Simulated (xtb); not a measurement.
xtb input (GFN1-xTB):

```bash
xtb mol.xyz --gfn 1 --sp --chrg 0 --uhf 0
```
mol.xyz:
```
3

Sn     0.00000000     0.00000000     0.00000000
O     -0.00000000    -0.00000000    -1.81395677
O      0.00000000     0.00000000     1.81395677
```

Output:

```
           -------------------------------------------------
          |                Calculation Setup                |
           -------------------------------------------------

           -------------------------------------------------
          |                 G F N 1 - x T B                 |
           -------------------------------------------------

        Reference                      10.1021/acs.jctc.7b00118
      * Hamiltonian:
        H0-scaling (s, p, d)           1.850000    2.250000    2.000000
        zeta-weighting                 0.000000
      * Dispersion:
        s8                             2.400000
        a1                             0.630000
        a2                             5.000000
        s9                             0.000000
      * Repulsion:
        kExp                           1.500000
        rExp                           1.000000
      * Coulomb:
        alpha                          2.000000
        third order                    atomic
        anisotropic                    false
      * Halogen bond correction:
        rad-scale                      1.300000
        damping                        0.440000

          ...................................................
          :                      SETUP                      :
          :.................................................:
          :  # basis functions                  18          :
          :  # atomic orbitals                  17          :
          :  # shells                            7          :
          :  # electrons                        16          :
          :  # halogen bonds                     0          :
          :  max. iterations                   250          :
          :  Hamiltonian                  GFN1-xTB          :
          :  restarted?                      false          :
          :  GBSA solvation                  false          :
          :  PC potential                    false          :
          :  electronic temp.          300.0000000     K    :
          :  accuracy                    1.0000000          :
          :  -> integral cutoff          0.2500000E+02      :
          :  -> integral neglect         0.1000000E-07      :
          :  -> SCF convergence          0.1000000E-05 Eh   :
          :  -> wf. convergence          0.2000000E-04 e    :
          :  Broyden damping             0.4000000          :
          :  net charge                          0          :
          :  unpaired electrons                  0          :
          ...................................................

 iter      E             dE          RMSdq      gap      omega  full diag
   1    -11.7451868 -0.117452E+02  0.616E+00    3.10       0.0  T
   2    -11.7708915 -0.257046E-01  0.424E+00    3.16       1.0  T
   3    -11.7709227 -0.312262E-04  0.166E+00    3.16       1.0  T
   4    -11.7709314 -0.868491E-05  0.178E-02    3.17       3.2  T
   5    -11.7709314 -0.951919E-09  0.752E-03    3.17       7.7  T
   6    -11.7709314 -0.179028E-09  0.476E-05    3.17    1211.8  T
   7    -11.7709314 -0.401812E-11  0.129E-06    3.17   44732.2  T

   *** convergence criteria satisfied after 7 iterations ***

         #    Occupation            Energy/Eh            Energy/eV
      -------------------------------------------------------------
         1        2.0000           -0.9843878             -26.7866
         2        2.0000           -0.7709457             -20.9785
         3        2.0000           -0.7224009             -19.6575
         4        2.0000           -0.5614173             -15.2769
         5        2.0000           -0.5585654             -15.1993
         6        2.0000           -0.5585654             -15.1993
         7        2.0000           -0.5550232             -15.1030
         8        2.0000           -0.5550232             -15.1030 (HOMO)
         9                         -0.4386419             -11.9361 (LUMO)
        10                         -0.2504139              -6.8141
        11                         -0.2504139              -6.8141
        12                         -0.1230813              -3.3492
        13                         -0.1230813              -3.3492
       ...                                ...                  ...
        17                          0.7241991              19.7065
      -------------------------------------------------------------
                  HL-Gap            0.1163813 Eh            3.1669 eV
             Fermi-level           -0.4968326 Eh          -13.5195 eV

 SCC (total)                   0 d,  0 h,  0 min,  0.003 sec
 SCC setup                      ...        0 min,  0.000 sec (  2.694%)
 Dispersion                     ...        0 min,  0.000 sec (  0.792%)
 classical contributions        ...        0 min,  0.000 sec (  0.391%)
 integral evaluation            ...        0 min,  0.001 sec ( 26.612%)
 iterations                     ...        0 min,  0.001 sec ( 29.546%)
 molecular gradient             ...        0 min,  0.001 sec ( 32.963%)
 printout                       ...        0 min,  0.000 sec (  6.565%)

         :::::::::::::::::::::::::::::::::::::::::::::::::::::
         ::                     SUMMARY                     ::
         :::::::::::::::::::::::::::::::::::::::::::::::::::::
         :: total energy             -11.751614546342 Eh    ::
         :: gradient norm              0.030119626117 Eh/a0 ::
         :: HOMO-LUMO gap              3.166895840606 eV    ::
         ::.................................................::
         :: SCC energy               -11.770931390331 Eh    ::
         :: -> electrostatic           0.062875023807 Eh    ::
         :: repulsion energy           0.019861423372 Eh    ::
         :: dispersion energy         -0.000544579382 Eh    ::
         :: halogen bond corr.         0.000000000000 Eh    ::
         :: add. restraining           0.000000000000 Eh    ::
         :: total charge              -0.000000000000 e     ::
         :::::::::::::::::::::::::::::::::::::::::::::::::::::

           -------------------------------------------------
          |                Property Printout                |
           -------------------------------------------------

    * Orbital Energies and Occupations

         #    Occupation            Energy/Eh            Energy/eV
      -------------------------------------------------------------
         1        2.0000           -0.9843878             -26.7866
         2        2.0000           -0.7709457             -20.9785
         3        2.0000           -0.7224009             -19.6575
         4        2.0000           -0.5614173             -15.2769
         5        2.0000           -0.5585654             -15.1993
         6        2.0000           -0.5585654             -15.1993
         7        2.0000           -0.5550232             -15.1030
         8        2.0000           -0.5550232             -15.1030 (HOMO)
         9                         -0.4386419             -11.9361 (LUMO)
        10                         -0.2504139              -6.8141
        11                         -0.2504139              -6.8141
        12                         -0.1230813              -3.3492
        13                         -0.1230813              -3.3492
        14                          0.0514768               1.4008
        15                          0.0514768               1.4008
        16                          0.3841988              10.4546
        17                          0.7241991              19.7065
      -------------------------------------------------------------
                  HL-Gap            0.1163813 Eh            3.1669 eV
             Fermi-level           -0.4968326 Eh          -13.5195 eV
Note: The following floating-point exceptions are signalling: IEEE_DENORMAL
normal termination of xtb

  Mulliken/CM5 charges         n(s)   n(p)   n(d)
     1Sn    0.82457  0.96767   1.819  0.853  0.503
     2O    -0.41229 -0.48383   1.798  4.615  0.000
     3O    -0.41229 -0.48383   1.798  4.615  0.000

Wiberg/Mayer (AO) data.
largest (>0.10) Wiberg bond orders for each atom

 ---------------------------------------------------------------------------
     #   Z sym  total        # sym  WBO       # sym  WBO       # sym  WBO
 ---------------------------------------------------------------------------
     1  50 Sn   2.663 --     3 O    1.332     2 O    1.332
     2   8 O    1.953 --     1 Sn   1.332     3 O    0.621
     3   8 O    1.953 --     1 Sn   1.332     2 O    0.621
 ---------------------------------------------------------------------------

Topologies differ in total number of bonds
Writing topology from bond orders to xtbtopo.mol

 dipole moment from electron density (au)
     X       Y       Z
  -0.0000   0.0000   0.0000  total (Debye):    0.000

           -------------------------------------------------
          | TOTAL ENERGY              -11.751614546342 Eh   |
          | GRADIENT NORM               0.030119626117 Eh/α |
          | HOMO-LUMO GAP               3.166895840606 eV   |
           -------------------------------------------------

------------------------------------------------------------------------
------------------------------------------------------------------------
 total:
 SCF:
```
